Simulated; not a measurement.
Problem. Charge is removed step by step from the 3p3/2 level of the nickel ion Ni+, starting from [Ne] 3s2 3p(1/2: 2, 3/2: 4) 3d9. Method: Dirac Kohn-Sham, LDA (Slater exchange, Perdew-Wang correlation), spin-unpolarised, spherical densities, finite nucleus; open shells fill j = l - 1/2 first; Fermi nuclear charge, rms radius 3.7757 fm; computed with a radial shooting solver on a logarithmic mesh with Libxc functionals. At the starting occupation the eigenvalue is -74.034 eV. Estimate the energy to remove one whole electron from this level, the eigenvalue at the end, and how far E(n) bends from a straight line.

Solution. Delta-SCF 82.421 eV; final eigenvalue -91.436 eV; the deviation from the straight line is -2.180 eV at 0.5 electron removed, the largest on the grid computed. Slater's transition state (half an electron removed) gives 82.265 eV. Integrating minus the eigenvalue over the occupation (Janak's theorem) gives 82.421 eV. The mean slope of the eigenvalue, de/dn, is 17.4 eV per electron.

Cost: 11 timed runs behind this needed 0.11 to 0.12 s of wall time each (median 0.11 s), on one thread (processor not recorded).
